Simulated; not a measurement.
Values are calculated unless marked as measured or tabulated.
Q: The mean radii <r> (bohr) of the occupied orbitals of an atom or ion are listed with their occupations. Code: a radial shooting solver on a logarithmic mesh with Libxc functionals. Model: scalar-relativistic Kohn-Sham, revPBE, spin-unpolarised, spherical densities, finite nucleus; Fermi nuclear charge, rms radius of each element as measured or else 0.836 A^(1/3) + 0.57 fm.

| orbital | occ. | <r> |
|---|---|---|
| 1s | 2 | 0.008966 |
| 2s | 2 | 0.03774 |
| 2p | 6 | 0.03921 |
| 3s | 2 | 0.09922 |
| 3p | 6 | 0.1105 |
| 3d | 10 | 0.1026 |
| 4s | 2 | 0.2115 |
| 4p | 6 | 0.2416 |
| 4d | 10 | 0.2499 |
| 4f | 14 | 0.2361 |
| 5s | 2 | 0.4142 |
| 5p | 6 | 0.4853 |
| 5d | 10 | 0.5439 |
| 6s | 2 | 0.8216 |
| 5f | 14 | 0.6251 |
| 6p | 6 | 1.024 |
| 6d | 10 | 1.349 |
| 7s | 2 | 1.870 |
| 7p | 5 | 2.852 |

Name the element and its charge.

A: Z = 117, tennessine, charge 0: Ts in [Rn] 5f14 6d10 7s2 7p5. The 1s radius gives Z: for a bare nucleus <r> = (2 gamma + 1)/(2Z) with gamma = sqrt(1 - (Z/c)^2), 0.008723 bohr for Z = 117, and screening makes it slightly larger (0.008966 here). The occupations add up to 117, and the charge is Z minus that.

The run behind this took 0.27 s of wall time on one thread (processor not recorded).
